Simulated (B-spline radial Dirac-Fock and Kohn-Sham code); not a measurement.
Md⁷⁺: photoemission with 671 eV photons

System: Md⁷⁺ in the configuration [Rn] 5f8.

Input of the calculation (task.json; shells as n, l, electrons):

```json
{"items": [{
  "Z": 101,
  "q": 7,
  "cfg": [[1, 0, 2], [2, 0, 2], [2, 1, 6], [3, 0, 2], [3, 1, 6], [3, 2, 10], [4, 0, 2], [4, 1, 6], [4, 2, 10], [4, 3, 14], [5, 0, 2], [5, 1, 6], [5, 2, 10], [5, 3, 8], [6, 0, 2], [6, 1, 6]],
  "A": 258,
  "rrms": 5.8921,
  "do": ["binding", "quiet", "photo"],
  "hv": [42.4, 60, 68.5, 80, 120.0, 200, 285.0, 600, 671.0, 3170.0, 3760.0, 4000, 6000, 30000, 45100.0, 100000]
}]}
```

Launch: `python xray_run.py task.json out`

The computed values come from a B-spline atomic structure program: independent-particle photoionisation in a Dirac-Hartree-Slater potential with a Latter tail, all multipoles, thresholds from Dirac-Fock ΔSCF. The asymmetry parameter β is from the dipole term alone. Kinetic energies are from the vacuum level. Open shells are spread statistically over j, without multiplet splitting.

```tsv
subshell	electrons	binding (eV)	kinetic (eV)	σ (kb)	β
O1 (5s)	2	599.6	71.42	30.3	0.38
O2 (5p1/2)	2	512.8	158.2	23.5	0.05
O3 (5p3/2)	4	409.4	261.6	120	0.12
O4 (5d3/2)	4	279.4	391.6	93.4	-0.25
O5 (5d5/2)	6	263.6	407.4	162	0.35
O6 (5f5/2)	3.43	120.0	551.0	126	0.54
O7 (5f7/2)	4.57	117.3	553.7	?	?
P1 (6s)	2	173.2	497.8	9.69	0.89
P2 (6p1/2)	2	141.5	529.5	6.16	0.14
P3 (6p3/2)	4	119.0	552.0	29.6	0.56
```

Q: What are σ and β for O7 (5f7/2)?

A: σ = 167 kb, the largest of all subshells and 22 % of the total, and β = 0.61.
